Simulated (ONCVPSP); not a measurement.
# beryllium ONCV: all-electron and pseudo phase curves

ONCVPSP 4.0.1 input, shortened (lines: element, Z, core and valence counts, functional; n l f; lmax; l rc ep ncon nbas qcut; lloc lpopt rc5 dvloc0; l nproj debl; icmod fcfact rcfact), Wu-Cohen, scalar-relativistic:

```
  Be 4.00    1    1  -118130      upf
    1    0    2.00
    2    0    2.00
    2
    0    2.05    0.00    4    9    2.50
    1    1.70    0.21    3    6    5.70
    2    2.05    0.16    5    9    5.50
    4    4    1.50    0.00
    0    2    0.20
    1    2    3.60
    2    1    0.60
    1    0.40    0.00
```

In the s channel the program set the typed energies aside and used -0.204, 0.250 Ha. In the p channel the program set the typed energies aside and used 0.050, 3.650 Ha.

The phase is arctan(r·R′/R) of the radial function R(r), unwrapped; energies in Ha, scanned from -2 to 5 Ha. A pole is an energy at which the radial function vanishes at the test radius. The pseudo phase is shifted by a multiple of π to meet the all-electron one at the reference energy, and phase errors are pseudo minus all-electron; the curves can meet again beyond the range given. Levels narrower than the energy grid can be missing from the lists of poles.

```json
{"channel": "s", "radius (bohr)": "2.08", "reference energy (Ha)": "-0.20", "poles, all-electron": "1.02", "poles, pseudo": "1.02, 4.86", "unbroken range about the reference energy with phases within 0.05 rad": "below 2.4", "phase error 1 Ha above the reference energy (rad)": "-0.000"}
{"channel": "p", "radius (bohr)": "1.73", "reference energy (Ha)": "0.05", "poles, all-electron": "1.46", "poles, pseudo": "1.46", "unbroken range about the reference energy with phases within 0.05 rad": "the whole range", "phase error 1 Ha above the reference energy (rad)": "+0.000"}
{"channel": "d", "radius (bohr)": "2.08", "reference energy (Ha)": "0.16", "poles, all-electron": "2.75", "poles, pseudo": "2.77", "unbroken range about the reference energy with phases within 0.05 rad": "below 4.3", "phase error 1 Ha above the reference energy (rad)": "+0.001"}
```

Phases in the s channel:

| E (Ha) | all-electron | pseudo |
| --- | --- | --- |
| -1.98 | 1.192 | 1.191 |
| -1.80 | 1.158 | 1.157 |
| -1.62 | 1.115 | 1.114 |
| -1.44 | 1.058 | 1.058 |
| -1.26 | 0.981 | 0.981 |
| -1.08 | 0.870 | 0.870 |
| -0.90 | 0.700 | 0.700 |
| -0.72 | 0.430 | 0.430 |
| -0.54 | 0.019 | 0.019 |
| -0.36 | -0.461 | -0.461 |
| -0.18 | -0.842 | -0.842 |
| 0.00 | -1.088 | -1.088 |
| 0.18 | -1.245 | -1.245 |
| 0.36 | -1.352 | -1.352 |
| 0.54 | -1.430 | -1.430 |
| 0.72 | -1.490 | -1.491 |
| 0.90 | -1.541 | -1.541 |
| 1.08 | -1.585 | -1.586 |
| 1.26 | -1.627 | -1.628 |
| 1.44 | -1.669 | -1.670 |
| 1.62 | -1.713 | -1.715 |
| 1.80 | -1.762 | -1.766 |
| 1.98 | -1.823 | -1.831 |
| 2.16 | -1.902 | -1.918 |
| 2.34 | -2.017 | -2.051 |
| 2.52 | -2.200 | -2.280 |
| 2.70 | -2.524 | -2.721 |
| 2.88 | -3.069 | -3.397 |
| 3.06 | -3.650 | -3.921 |
| 3.24 | -4.017 | -4.197 |
| 3.42 | -4.220 | -4.349 |
| 3.60 | -4.341 | -4.443 |
| 3.78 | -4.421 | -4.508 |
| 3.96 | -4.478 | -4.557 |
| 4.14 | -4.521 | -4.596 |
| 4.32 | -4.554 | -4.628 |
| 4.50 | -4.581 | -4.658 |
| 4.68 | -4.604 | -4.685 |
| 4.86 | -4.624 | -4.713 |

Cost: the ONCVPSP run behind this took 3.4 s of wall time on one thread (processor not recorded).
